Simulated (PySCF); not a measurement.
BeCl$_{2}$, triplet, geometry from GFN2-xTB (such geometries of metal compounds can be far from the true shape) (a higher spin typed on purpose: for a closed-shell molecule this is an excited state).

PySCF was given this input:
```python
from pyscf import gto, scf

mol = gto.Mole()
mol.atom = '''
    Be    0.858522   -0.707640    0.714230
    Cl    0.828096    0.311750   -0.974438
    Cl   -1.030102   -0.145246    0.806384
'''
mol.basis = 'def2-tzvp'
mol.charge = 0
mol.spin = 2
mol.verbose = 4
mol.build()

mf = scf.UHF(mol)
mf = mf.density_fit(auxbasis='def2-universal-jkfit')
mf.kernel()
mf.analyze()
```

### Question
What does this run give for the number of basis functions, nuclear repulsion energy, HOMO energy?

### Answer

```yaml
number_of_basis_functions: 93
nuclear_repulsion_energy: 94.9861 Eh
HOMO energy: -8.14 eV
```

These values belong to the state on which the SCF converged, which isn't shown to be the lowest.
